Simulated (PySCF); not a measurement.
**Unknown compound**

Molecular formula: C₃H₇NO₂Si. Simulated spectra:

1H NMR (500 MHz, computed): δ 7.87 (d, 1H), 6.97 (d, 1H), 5.16 (s, 2H), 4.01 (m, 1H), 4.00 (m, 1H), 0.92 (br s, 1H).

13C{1H} NMR (computed): δ 169.1, 153.9, 80.4.

Method: geometry from GFN2-xTB, shieldings: GIAO PBE0/pcSseg-1, in PySCF 2.14 (averaged over atoms made equivalent by symmetry, fast rotation or ring inversion, single conformer, non-relativistic, in vacuum).

δ = σ(ref) − σ, references computed at the same level: 1H, 13C against TMS.

What is the structure?

## Answers


1. The formula gives 2 degrees of unsaturation (no ring in the answer).
2. 3 carbon signals for 3 carbons: no two carbons are equivalent.
3. Carbon types of the structure: 1 × C, 2 × CH2, leaving 3 H on heteroatoms.
4. δC 169.1: alkene carbon bearing oxygen; an sp2 carbon further deshielded by the attached heteroatom.
5. δC 153.9: C=N carbon.
6. δC 80.4: β carbon of an enol-ether or enamine type C=C; the O or N lone pair pushes π density onto this β carbon and shields it.
7. δH 7.87, 6.97: hydrogen on a C=N carbon.
8. δH 5.16: hydrogen on a silicon bonded to 2 O.
9. δH 4.01, 4.00: hydrogen on a β carbon of an enol-ether or enamine type C=C; lone-pair donation from O or N shields it, upfield of ordinary alkene protons.
10. δH 0.92: hydrogen on an oxygen bonded to Si; exchangeable; this is the value without hydrogen bonding to other molecules.

These data were computed for SMILES C=NC(=C)O[SiH2]O.

This is the structure that produced the data.

The OH or NH signal is concentration- and solvent-dependent in practice; the value given is the gas-phase one. Shifts are as computed. Against solution values, carbons near 30 ppm lie about +3 ppm off and those near 130 ppm about +5 ppm. Of 1211 compounds with measured shifts, 218 miss one by over three times the rms of a fit or turn the order of signals round; such compounds aren't used in these exercises. Multiplicities follow the n + 1 count of equivalent neighbours, as no J values were calculated; m marks all less simple cases, F and P coupling included.

Timing: the PBE0/pcSseg-1 NMR shielding run behind this (14 atoms in its input) needed 21 s of wall time on one thread of Arm Neoverse V1, with a peak memory of 0.73 GiB. The host was shared with other jobs.
